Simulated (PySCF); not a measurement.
A PySCF script (with the pyscf-properties extension) for the NMR shieldings of `C#C[CH2][Al]([CH3])[AsH2]`, C4H8AlAs, on a GFN2-xTB geometry:

```python
import basis_set_exchange as bse
import numpy as np
from pyscf import gto, dft
from pyscf.prop import nmr

atoms = """
C     1.517821   -2.048023    1.610153
C     1.634607   -1.237965    0.726547
C     1.570500   -0.221928   -0.291652
Al   -0.346063    0.423513   -0.067717
C    -0.871652    1.978071   -1.202762
As   -1.734882   -0.829522    1.458799
H     1.600226   -2.796807    2.342439
H     1.804079   -0.663361   -1.268482
H     2.328236    0.546697   -0.096340
H    -0.229665    2.850428   -1.030124
H    -0.801925    1.762236   -2.275933
H    -1.901507    2.309090   -1.018652
H    -1.671934   -1.881549    0.372318
H    -2.898518   -0.191353    0.719242
"""
names = dict.fromkeys(["C", "Al", "As", "H"], "pcSseg-1")
basis = {el: gto.basis.parse(bse.get_basis(n, elements=[el], fmt="nwchem")) for el, n in names.items()}
mol = gto.M(atom=atoms, basis=basis, charge=0, verbose=0)
mf = dft.RKS(mol, xc="PBE0")
mf.grids.level = 2
mf.grids.alignment = dft.numint.BLKSIZE   # the property module wants whole blocks of grid points
mf.conv_tol = 1e-9
mf.kernel()

calc = nmr.RKS(mf)   # GIAO
C = mf.mo_coeff
Co = C[:, mf.mo_occ > 0]
resp = mf.gen_response(singlet=True, hermi=2)
def vind(x):   # induced exchange potential for any number of trial vectors
    d = np.einsum("pi,xij,qj->xpq", C, 2 * x.reshape(-1, C.shape[1], Co.shape[1]), Co, optimize=True)
    return np.einsum("xpq,pi,qj->xij", resp(d - d.transpose(0, 2, 1)), C, Co, optimize=True).ravel()
mo1, _ = nmr.rhf.solve_mo1(calc, with_cphf=vind)
sigma = calc.kernel(mo1)
for i, s in enumerate(sigma):   # ppm
    print("%2d %-2s %9.2f" % (i, mol.atom_pure_symbol(i), np.trace(s) / 3))
```

Question: What does it print?

Answer: 
```
 0 C     112.14
 1 C      91.76
 2 C     179.51
 3 Al    228.76
 4 C     185.62
 5 As   2031.82
 6 H      30.26
 7 H      30.13
 8 H      30.08
 9 H      31.46
10 H      31.46
11 H      31.13
12 H      30.46
13 H      30.41
```

These numbers come from an equivalent density-fitted implementation of the same equations, which agrees with the script to about 0.01 ppm for H and up to a few tenths of a ppm for heavy atoms, so last digits may differ.

Relativistic effects, spin–orbit coupling among them, are left out; they matter for As and for the light atoms bonded to it.

Size and cost of the density-fitted run: 173 basis functions, 61 s wall time on 1 thread of an Arm Neoverse N1, shared host; peak memory 0.84 GiB.
